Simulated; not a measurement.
All-electron atom: Rb IV in [Ar] 3d10 4s2 4p4.

Calculated with a radial shooting solver on a logarithmic mesh with Libxc functionals: scalar-relativistic Kohn-Sham, XLYP, spin-unpolarised, spherical densities, finite nucleus; Fermi nuclear charge, rms radius 4.2036 fm.

Energy parts (hartree):
total: -2979.37105
kinetic: 3051.55802
electron-nucleus: -7135.99792
Hartree: 1205.52664
exchange-correlation: -100.45778

Orbitals (lengths in bohr, moments of r in powers of bohr; r(max) is where P^2 peaks; r(90%) holds 90 % of the orbital's charge):
orbital	occ.	eigenvalue (hartree)	<r^4>	r(90%)	r(max)	<r>
1s	2	-554.0026	0.00001234	0.0721	0.02628	0.04029
2s	2	-75.14497	0.002399	0.275	0.1495	0.1778
2p	6	-66.77638	0.001730	0.253	0.1196	0.1551
3s	2	-12.24828	0.1410	0.758	0.4507	0.5104
3p	6	-9.56412	0.1648	0.789	0.4461	0.5184
3d	10	-5.12212	0.2331	0.853	0.3925	0.5239
4s	2	-2.34924	7.258	2.03	1.233	1.390
4p	4	-1.71291	12.62	2.33	1.368	1.576
4d	0	-0.86367	55.76	3.42	1.854	2.237
5s	0	-0.79789	190.2	4.56	3.066	3.234

The highest occupied level is 4p at -46.611 eV. Summed over all electrons, <r^2> = 21.81 bohr^2, which gives a Langevin (diamagnetic) susceptibility term of -17.3 x 10^-6 cm^3/mol. The electron density at the nucleus is 5.584e+04 e/bohr^3 (large components only).

The calculation behind this took 0.11 s on one thread (processor not recorded).
